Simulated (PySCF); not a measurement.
GeFCl2Br, SMILES [F][Ge]([Cl])([Cl])[Br]. Atoms are numbered in the order given.

```xyz
5

F     -0.6560    -1.9366     0.0000
Ge    -0.4065    -0.2271     0.0000
Cl    -1.3394     0.5535     1.7566
Cl    -1.3394     0.5535    -1.7566
Br     1.8415     0.1679     0.0000
```

Geometry: B3LYP-D3(BJ)/def2-SVP.

The numbers are results of PySCF with TDDFT-M06-2X/def2-SVPD, not measurements.

Vertical excitations. Isolated molecule, no solvent. State labels are in the subgroup Cs.

### Question
List the lowest excited states. (Estimate from the structure and the level; the computed values follow.)

### Answer

| state | symmetry | energy (eV) | λ (nm) | f | main pairs |
|---|---|---|---|---|---|
| S1 | A" | 5.81 | 213 | 0.010 | HOMO→LUMO 95 % |
| S2 | A' | 5.89 | 211 | 0.010 | HOMO−1→LUMO 94 % |
| S3 | A" | 6.53 | 190 | 0.024 | HOMO−2→LUMO 90 % |
| S4 | A" | 6.72 | 185 | 0.008 | HOMO−4→LUMO 89 % |
| S5 | A' | 6.89 | 180 | 0.090 | HOMO−3→LUMO 84 % |
| S6 | A' | 7.03 | 176 | 0.024 | HOMO−5→LUMO 88 % |
| S7 | A' | 8.23 | 151 | 0.086 | HOMO−6→LUMO 63 %, HOMO→LUMO+3 11 % |
| S8 | A" | 8.27 | 150 | 0.000 | HOMO→LUMO+4 48 %, HOMO→LUMO+1 32 %, HOMO→LUMO+2 7 % |
| S9 | A' | 8.48 | 146 | 0.006 | HOMO−1→LUMO+1 33 %, HOMO→LUMO+3 25 %, HOMO−1→LUMO+4 23 %, HOMO−1→LUMO+2 5 % |
| S10 | A" | 8.55 | 145 | 0.067 | HOMO−7→LUMO 55 %, HOMO→LUMO+2 14 %, HOMO−1→LUMO+3 8 % |
| T1 | A" | 5.41 | 229 | 0 | HOMO→LUMO 93 % |
| T2 | A' | 5.49 | 226 | 0 | HOMO−1→LUMO 93 % |
| T3 | A" | 6.11 | 203 | 0 | HOMO−2→LUMO 89 % |
| T4 | A' | 6.27 | 198 | 0 | HOMO−3→LUMO 89 % |
Triplets are in the Tamm–Dancoff approximation, which puts them higher than full response would, so one can lie above its singlet here.
